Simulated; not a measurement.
Values are calculated unless marked as measured or tabulated.
Rf6+, configuration [Rn] 5f12.

Level of theory: scalar-relativistic Kohn-Sham, PBE, spin-unpolarised, spherical densities, point nucleus (a radial shooting solver on a logarithmic mesh with Libxc functionals).

Energy parts (Ry):
total: -77032.9120
kinetic: 97207.1752
electron-nucleus: -200532.5565
Hartree: 27473.3796
exchange-correlation: -1180.9103

Orbitals (lengths in bohr, moments of r in powers of bohr; <r^-3> diverges for s and p1/2):
| orbital | occ. | eigenvalue (Ry) | <r^2> | <r^-3> |
|---|---|---|---|---|
| 1s | 2 | -11642.09 | 0.0001797 | - |
| 2s | 2 | -2292.619 | 0.002643 | - |
| 2p | 6 | -1800.046 | 0.002577 | 81830 |
| 3s | 2 | -605.1131 | 0.01705 | - |
| 3p | 6 | -472.2473 | 0.01950 | 20860 |
| 3d | 10 | -380.0970 | 0.01646 | 2027 |
| 4s | 2 | -169.3346 | 0.07682 | - |
| 4p | 6 | -126.2671 | 0.09385 | 5847 |
| 4d | 10 | -91.13997 | 0.1012 | 529.8 |
| 4f | 14 | -56.55803 | 0.09401 | 123.3 |
| 5s | 2 | -44.70110 | 0.3065 | - |
| 5p | 6 | -30.71636 | 0.4018 | 1568 |
| 5d | 10 | -18.39150 | 0.5300 | 121.9 |
| 6s | 2 | -11.26546 | 1.358 | - |
| 6p | 6 | -7.70132 | 2.033 | 291.0 |
| 5f | 12 | -7.03202 | 0.9172 | 17.93 |
| 6d | 0 | -4.67734 | 3.523 | 16.07 |
| 7s | 0 | -4.33205 | 5.818 | - |

The highest occupied level is 5f at -95.675 eV. Summed over all electrons, <r^2> = 37.62 bohr^2, which gives a Langevin (diamagnetic) susceptibility term of -29.8 x 10^-6 cm^3/mol.

Run time: the run behind this took 0.22 s of wall time on one thread (processor not recorded).
